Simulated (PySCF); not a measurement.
**Polonium: a sound run and one with changed settings**

Sound run: Po⁺ [Xe] 4f14 5d10 6s2 6p3, Po²⁺ [Xe] 4f14 5d10 6s2 6p2. Calculation: PySCF 2.14, in def2-SVP with the def2 core potential (60 electrons); a scalar-relativistic core potential. The sound run starts from symmetry-adapted Hartree-Fock orbitals and uses a fine grid where one is needed.

Changed run: initial guess minao, at most 2 SCF cycles. This setting is unsound on purpose.

```csv
species,method,sound run (hartree),changed run (hartree),converged
Po⁺,UHF,-236.45370,-236.44818,no
Po⁺,MN15,-236.99591,-236.93325,no
Po⁺,B3LYP,-237.55439,-237.45676,no
Po²⁺,UHF,-235.81168,-235.81002,no
Po²⁺,MN15,-236.33427,-236.30727,no
Po²⁺,B3LYP,-236.89779,-236.85840,no
```

The SCF was stopped early; the energies are upper bounds that still move, and correlated levels were skipped or rest on poor orbitals.

Cost: 16 of the runs behind this (PySCF; 6 unconverged or failed) lasted 0.01 to 1.3 s of wall time each (median 0.26 s), on one thread of Arm Neoverse N1. The hosts were shared, so the times are rough. Work shared with other runs, such as the integrals, isn't counted.
